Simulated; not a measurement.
```yaml
crystal:
  periodic: [true, true, true]
  atoms:
    - {symbol: Si, position_ang: [-0.673311, -0.174237, 0.697499]}
    - {symbol: C, position_ang: [0.646862, -0.702983, -0.591290]}
    - {symbol: Cl, position_ang: [2.321774, -0.526779, 0.098733]}
    - {symbol: O, position_ang: [0.492658, -1.139182, -1.674007]}
    - {symbol: Zn, position_ang: [0.227169, 2.714738, -1.594880]}
    - {symbol: H, position_ang: [-0.216025, 1.060217, 1.369511]}
    - {symbol: H, position_ang: [-1.956143, 0.014979, -0.016846]}
    - {symbol: H, position_ang: [-0.750784, -1.304151, 1.655580]}
basis:
  gaussian: {orbitals: pcseg-2, final_grid: {core_spheres: 5, valence_spheres: 4, degree: 11}}
hamiltonian: {xc: {name: r2SCAN50}}
accuracy: high
output: {forces: true}
```

```sh
$ dft run in.yaml --threads 4 --pin off --events-out ev --progress --plain --max-ram 10444MiB
```

Output, abridged:

```
Error: YAML parse error: error: line 2 column 3: crystal: missing field `lattice` (a structure is typed as `lattice` and `atoms`, a molecule's as `atoms` in Å alone, or read from a run's directory, `checkpoint`)
 --> <input>:2:3
1 | crystal:
2 |   periodic: [true, true, true]
3 |   atoms:
4 |     - {symbol: Si, position_ang: [-0.673311, -0.174237, 0.697499]}
```

Question: What is wrong with this run?

Answer: The molecule is marked periodic without a cell. The input was rejected before any iteration.
